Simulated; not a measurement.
Results at the PBE0-D4/def2-TZVP geometry: size of the dipole moment (ωB97M-V/def2-TZVPP) 2.32 D; HOMO energy (PBE/def2-TZVPP) -5.51 eV; size of the dipole moment (B3LYP/def2-TZVPP) 2.28 D.

Each molecule was computed in one conformer, which needn't be the lowest.

Question: Which molecule gave them?
A. `C1NC[SiH2]N1`
B. `CN(C)[Si]N`
C. `F[Si]1([SiH3])CC1`
D. `CNC(=N)[SiH3]`

Answer: D. The others give `CN(C)[Si]N`: 1.96, -5.16, 2.02; `F[Si]1([SiH3])CC1`: 1.23, -5.86, 1.25; `C1NC[SiH2]N1`: 1.09, -5.00, 1.07.

B3LYP here is the variant with VWN-RPA as its local correlation; programs differ in this.

Wall times of runs on species here: PBE0-D4/def2-TZVP vibrational analysis (4 runs), 3 to 3.7 min each. They ran on 4 threads of Arm Neoverse V1 or Arm Neoverse V2 (where recorded). Some shared hosts; development build.
